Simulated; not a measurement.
Geometry optimisation, RKS PBE-D4/STO-3G.

Input:

```yaml
crystal:
  periodic: [false, false, false]
  atoms:
    - { symbol: C, position_ang: [0.80808, 2.0131, 0.04417] }
    - { symbol: Si, position_ang: [0.21327, 0.4129, -0.0309] }
    - { symbol: Mg, position_ang: [-0.03408, -1.96138, -0.776] }
    - { symbol: Cl, position_ang: [-1.51017, -3.31456, 0.10016] }
    - { symbol: H, position_ang: [0.5229, 2.84994, 0.66258] }
basis:
  gaussian: { orbitals: STO-3G }
hamiltonian:
  xc: pbe
  dispersion: d4
relax:
  f_tol: 0.02
  max_steps: 50
```

Run as:

```bash
$ dft run input.yaml --threads 1 --pin off --max-ram 2048MiB --backend cpu --events-out ev --progress --plain --runs-dir out
```

**Question.** Where does it end, and by what steps?

**Answer.** The forces met the threshold. Limits of this set-up: minimal basis. After 18 steps the energy has fallen by 2.576 eV; H5 moved furthest, 1.93 Å. Joined: C1–Mg3.

| step | energy less start (eV) | largest force component (eV/Å) | accepted |
| --- | --- | --- | --- |
| 0 | 0.0000 | 4.719 | yes |
| 1 | -0.5525 | 1.991 | yes |
| 2 | -0.7895 | 0.821 | yes |
| 3 | -0.9570 | 0.913 | yes |
| 4 | -1.0949 | 0.594 | yes |
| 5 | -1.1740 | 0.241 | yes |
| 6 | -1.2048 | 0.111 | yes |
| 7 | -1.2326 | 0.706 | yes |
| 8 | -1.2816 | 0.461 | yes |
| 9 | -1.3496 | 0.759 | yes |
| 10 | -1.5325 | 0.962 | yes |
| 11 | -1.8768 | 0.795 | yes |
| 12 | -2.2713 | 0.788 | yes |
| 13 | -2.4897 | 0.994 | yes |
| 14 | -2.5411 | 0.457 | yes |
| 15 | -2.5514 | 0.357 | yes |
| 16 | -2.5743 | 0.146 | yes |
| 17 | -2.5679 | 0.196 | no |
| 18 | -2.5760 | 0.017 | yes |

```xyz
5
Properties=species:S:1:pos:R:3
C 0.321 1.135 0.156
Si -0.853 1.046 1.301
Mg -0.241 -0.821 -0.108
Cl -0.358 -2.808 -0.826
H 1.131 1.448 -0.524
```

Whether the end is a true minimum wasn't checked by a vibrational analysis.

Run time: 97 s on 1 CPU thread of a shared host.
